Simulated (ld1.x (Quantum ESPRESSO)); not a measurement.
## osmium (Os): RRKJ pseudisation with LDA (PZ), scalar-relativistic reference atom.

* Element: Os
* Generator: ld1.x (Quantum ESPRESSO) 7.5
* Type: norm-conserving RRKJ (Kleinman–Bylander form)
* Functional: LDA (PZ)
* Relativity: scalar-relativistic
* Frozen core: [Kr] 4d10
* Valence charge: 30
* Reference configuration: 4f14 5s2 5p6 5d6 6s2 6p0
* Partial waves: 5s (bound): rc 1.65 bohr; 5d (bound): rc 1.95 bohr; 4f (bound): rc 0.70 bohr; 5p (bound): rc 1.55 bohr
* Local potential: the p channel
* Core correction: Bessel-smoothed model core, default radius (core density twice the valence density)
* rho0: 0.005

Occupied shells without a wave of their own: 6s. They enter only through the test configuration that unscreens the potential, and ld1.x also counts them in the model core charge.

All-electron outer shells of the reference configuration (LDA (PZ), scalar-relativistic, ld1.x):

```json
{"shell": "4p", "level (eV)": "-470.97", "outermost node (bohr)": "0.23", "outermost maximum (bohr)": "0.42"}
{"shell": "4d", "level (eV)": "-272.73", "outermost node (bohr)": "0.21", "outermost maximum (bohr)": "0.44"}
{"shell": "5s", "level (eV)": "-91.84", "outermost node (bohr)": "0.51", "outermost maximum (bohr)": "0.91"}
{"shell": "4f", "level (eV)": "-52.30", "outermost node (bohr)": "–", "outermost maximum (bohr)": "0.40"}
{"shell": "5p", "level (eV)": "-51.05", "outermost node (bohr)": "0.55", "outermost maximum (bohr)": "1.03"}
{"shell": "5d", "level (eV)": "-6.46", "outermost node (bohr)": "0.60", "outermost maximum (bohr)": "1.36"}
{"shell": "6s", "level (eV)": "-6.39", "outermost node (bohr)": "1.20", "outermost maximum (bohr)": "2.48"}
{"shell": "6p", "level (eV)": "-1.40", "outermost node (bohr)": "1.43", "outermost maximum (bohr)": "3.51"}
```

(1) Does this generation succeed?

## Answers

(1) No. ld1.x (Quantum ESPRESSO) 7.5 stopped with "run_pseudo: Errors in PS-KS equation": the pseudo-atom solver did not find the valence states with the expected number of nodes, which is the usual sign of a ghost state. Before that it printed "Warning: n=2, l=0 expected 1 nodes, found 2".

The run behind this lasted 0.98 s of wall time on one thread (processor not recorded).
